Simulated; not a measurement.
Values are calculated unless marked as measured or tabulated.
All-electron atom: Po II in [Hg] 6p3.

Level of theory: Dirac Kohn-Sham, LDA (Slater exchange, Perdew-Wang correlation), spin-unpolarised, spherical densities, finite nucleus; open shells are shared between the two j in proportion to 2j + 1; Fermi nuclear charge, rms radius 5.5628 fm (a radial shooting solver on a logarithmic mesh with Libxc functionals).

Energy parts (eV):
total: -604861.76
kinetic: 709515.81
electron-nucleus: -1534909.93
Hartree: 231277.35
exchange-correlation: -10745.00

Orbitals (lengths in bohr, moments of r in powers of bohr; r(90%) holds 90 % of the orbital's charge):
\begin{tabular}{lrrrr}
orbital & occ. & eigenvalue (eV) & r(90%) & <1/r> \\ \hline
1s1/2 & 2 & -92971.87 & 0.0286 & 105.0 \\
2s1/2 & 2 & -16774.45 & 0.102 & 26.09 \\
2p1/2 & 2 & -16138.09 & 0.0887 & 26.07 \\
2p3/2 & 4 & -13684.57 & 0.101 & 20.52 \\
3s1/2 & 2 & -4076.769 & 0.248 & 9.560 \\
3p1/2 & 2 & -3786.077 & 0.240 & 9.479 \\
3p3/2 & 4 & -3234.967 & 0.263 & 8.022 \\
3d3/2 & 4 & -2754.992 & 0.237 & 7.926 \\
3d5/2 & 6 & -2638.500 & 0.243 & 7.607 \\
4s1/2 & 2 & -953.7016 & 0.531 & 4.073 \\
4p1/2 & 2 & -826.3629 & 0.538 & 3.967 \\
4p3/2 & 4 & -689.3786 & 0.587 & 3.460 \\
4d3/2 & 4 & -481.2905 & 0.607 & 3.269 \\
4d5/2 & 6 & -455.7209 & 0.623 & 3.156 \\
4f5/2 & 6 & -184.7594 & 0.673 & 2.836 \\
5s1/2 & 2 & -179.9284 & 1.15 & 1.723 \\
4f7/2 & 8 & -178.7767 & 0.682 & 2.794 \\
5p1/2 & 2 & -134.8610 & 1.23 & 1.604 \\
5p3/2 & 4 & -107.4665 & 1.36 & 1.417 \\
5d3/2 & 4 & -43.8257 & 1.72 & 1.146 \\
5d5/2 & 6 & -40.3526 & 1.78 & 1.103 \\
6s1/2 & 2 & -25.1802 & 2.91 & 0.6427 \\
6p1/2 & 1 & -15.3155 & 3.54 & 0.5335 \\
6p3/2 & 2 & -12.4518 & 3.99 & 0.4668 \\
\end{tabular}

The highest occupied level is 6p3/2 at -12.452 eV. For comparison, the ionisation energy in NIST's Atomic Spectra Database is 19 eV (semi-empirical). In exact Kohn-Sham theory the highest level is minus the ionisation energy, but local and semilocal functionals leave it too shallow, through self-interaction and a potential that decays too fast; potentials with the right tail come closer. The electron density at the nucleus is 3.203e+06 e/bohr^3. The density falls to 0.001 e/bohr^3 at r = 4.35 bohr. Summed over all electrons, <r^2> = 62.42 bohr^2, which gives a Langevin (diamagnetic) susceptibility term of -49.4 x 10^-6 cm^3/mol.

Beside tabulated values, note that spin-unpolarised runs miss the spin-polarisation part of the exchange energy of open shells.

Timing: the calculation behind this took 0.19 s (wall time) on one thread (processor not recorded).
